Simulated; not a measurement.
Reactions of C$_{5}$H$_{14}$ClNO$_{2}$Zr, SMILES `C[O][Zr]([Cl])([NH]C(C)C)[O]C`.

Isolated molecules relaxed with PBE0-D4/def2-TZVP; ΔE leaves out vibrations. CBS: MP2 limit from def2 TZ/QZ plus the TZ coupled-cluster correction, frozen cores. Functionals use def2-TZVPP. def2 core potentials past Kr. For Ge, Zr outer-core shells are correlated without core-valence functions, which leaves a few kJ/mol of doubt a bond. Scalar relativity is left out up to krypton. Each species was taken in one conformer, which may not be the lowest.

```csv
reaction,r2SCAN-D4 (kJ/mol),MP2/CBS(def2) (kJ/mol),ωB97X-V (kJ/mol),ωB97M-V (kJ/mol)
`C[O][Zr]([Cl])([NH]C(C)C)[O]C` + `[OH][Ge][Cl]` → `CC(C)[O][Ge][Cl]` + `C[O][Zr]([NH2])([Cl])[O]C`,15,23,15,16
`C[O][Zr]([Cl])([NH]C(C)C)[O]C` + `[OH][Ge][OH]` → `CC(C)[O][Ge][OH]` + `C[O][Zr]([NH2])([Cl])[O]C`,4,16,7,8
`C[O][Zr]([Cl])([NH]C(C)C)[O]C` + `O=C=[N][Zr]([F])([F])[F]` → `C[O][Zr]([Cl])([N]=C=O)[O]C` + `CC(C)[NH][Zr]([F])([F])[F]`,-11,-14,-12,-11
`C[O][Zr]([Cl])([NH]C(C)C)[O]C` + trimethylsilanol → `C[O][Zr]([OH])([NH]C(C)C)[O]C` + chlorotrimethylsilane,45,42,41,41
```

(1) Give the CCSD(T)/CBS values in the same order. (Best estimate.)

Largest T1 diagnostic: 0.018, for `O=C=[N][Zr]([F])([F])[F]`.

Answers

(1) Computed: 20, 11, -13, 44 kJ/mol.

Wall-clock times of runs on species here: PBE0-D4/def2-TZVP vibrational analysis (6 runs), 34 s to 4.7 min each. They ran on 2 to 4 threads of various AMD EPYC and Arm Neoverse processors (where recorded), plus one NVIDIA H100 GPU for 2 of the runs. Some shared hosts and GPUs; development build.
